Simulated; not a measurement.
Species: the titanium ion Ti+. Configuration: [Ar] 3d2 4s0.75 4p0.25 (fractional occupations, a model configuration).

All-electron calculation, Dirac Kohn-Sham, BLYP, spin-unpolarised, spherical densities, finite nucleus; open shells are shared between the two j in proportion to 2j + 1; Fermi nuclear charge, rms radius 3.5921 fm. Program: a radial shooting solver on a logarithmic mesh with Libxc functionals.

Energy parts (eV):
part                      energy
total                 -23225.930
kinetic                23453.869
electron-nucleus      -55088.393
Hartree                 9552.646
exchange-correlation   -1144.052

Orbitals (lengths in bohr, moments of r in powers of bohr; <r^-3> diverges for s and p1/2):
orbital,occ.,eigenvalue (eV),<r>,<r^-3>,<r^4>,small-component weight
1s1/2,2,-4877.732,0.06958,-,0.0001092,6.21e-03
2s1/2,2,-544.3632,0.3249,-,0.02752,1.08e-03
2p1/2,2,-455.7681,0.2881,-,0.02172,1.06e-03
2p3/2,4,-449.9871,0.2908,260.3,0.02242,1.05e-03
3s1/2,2,-69.9800,1.007,-,2.230,2.23e-04
3p1/2,2,-46.7235,1.080,-,3.338,1.91e-04
3p3/2,4,-46.0612,1.089,30.01,3.441,1.89e-04
3d3/2,0.8,-11.6183,1.516,2.046,23.30,1.03e-04
3d5/2,1.2,-11.5694,1.520,2.022,23.58,1.03e-04
4s1/2,0.75,-10.5607,3.167,-,204.4,2.92e-05
4p1/2,0.0833333,-6.7923,3.909,-,490.2,1.99e-05
4p3/2,0.166667,-6.7442,3.932,2.191,500.9,1.97e-05

The highest occupied level is 4p3/2 at -6.744 eV. Summed over all electrons, <r^2> = 30.59 bohr^2, which gives a Langevin (diamagnetic) susceptibility term of -24.2 x 10^-6 cm^3/mol. The electron density at the nucleus is 8498 e/bohr^3. The density falls to 0.001 e/bohr^3 at r = 4.24 bohr.

Time and hardware: the run behind this needed 0.16 s on one thread (processor not recorded).
